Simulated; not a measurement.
Reactions of `OC[SiH2]O[SiH3]`.

Gas-phase electronic energies from the program, PBE0-D4/def2-TZVP geometries. CCSD(T)/CBS adds triple-zeta CCSD(T) − MP2 to the extrapolated MP2 energy (def2 sets, frozen cores). This one scheme is used for every species. DFT in def2-TZVPP. Elements past krypton have def2 core potentials. For Br, In outer-core shells are correlated without core-valence functions, which leaves a few kJ/mol of doubt a bond. Scalar relativity is left out up to krypton. Each species was taken in one conformer, which may not be the lowest.

| reaction | CCSD/CBS(def2) (kJ/mol) | PBE0-D4 (kJ/mol) | ωB97M-V (kJ/mol) | HF/CBS(def2) (kJ/mol) |
| --- | --- | --- | --- | --- |
| `OC[SiH2]O[SiH3]` + `CC(N)O` → `N[SiH2]CO` + `CC(O)O[SiH3]` | 71 | 60 | 64 | 80 |
| `OC[SiH2]O[SiH3]` + `C[CH2][In]([F])[F]` → `CC[SiH2]O[SiH3]` + `O[CH2][In]([F])[F]` | 11 | 1 | 7 | 19 |
| `OC[SiH2]O[SiH3]` + `C=NC=N` → `C=N[SiH2]O[SiH3]` + `N=CCO` | -75 | -69 | -72 | -80 |
| `OC[SiH2]O[SiH3]` + `N[SiH2][SiH](F)[SiH3]` → `N[SiH2][SiH2]CO` + `F[SiH]([SiH3])O[SiH3]` | -11 | -12 | -10 | -9 |
| `OC[SiH2]O[SiH3]` + H–F → `FC[SiH2]O[SiH3]` + H₂O | 3 | 3 | 1 | -7 |
| `OC[SiH2]O[SiH3]` → `OCO[SiH3]` + `[SiH2]` | 384 | 386 | 379 | 370 |
| `OC[SiH2]O[SiH3]` + HBr → `OC[SiH2]Br` + `O[SiH3]` | 16 | 5 | 14 | 29 |
| `OC[SiH2]O[SiH3]` + `C[CH2][AlH][OH]` → `C[CH2][AlH][O][SiH3]` + `OC[SiH2]O` | 0 | -3 | 0 | -2 |
| `OC[SiH2]O[SiH3]` + `OCO[SiH2]O` → `O[SiH2][SiH2]O[SiH3]` + `OCOCO` | 165 | 143 | 165 | 172 |
| `OC[SiH2]O[SiH3]` + HCl → `OC[SiH2]Cl` + `O[SiH3]` | 16 | 5 | 12 | 25 |

Problem. Give the CCSD(T)/CBS values in the same order. (Estimate.)

Solution. Computed: 69, 9, -73, -12, 5, 387, 14, 0, 162, 14 kJ/mol.

Largest T1 diagnostic: 0.016, for `O[CH2][In]([F])[F]`.

Wall-clock times of runs on species here (2 to 15 atoms): PBE0-D4/def2-TZVPP single point (29 runs), 0.15 to 5.5 s each on 2 to 4 threads, plus one NVIDIA H100 GPU for one of the runs; CCSD(T)/def2-TZVPP single point (29 runs), 0.25 s to 8.8 min each on 2 to 4 threads, plus one NVIDIA H100 GPU for 2 of the runs. They ran on various AMD EPYC and Arm Neoverse processors (where recorded). Some hosts and some GPUs were shared, and the program was a development build.
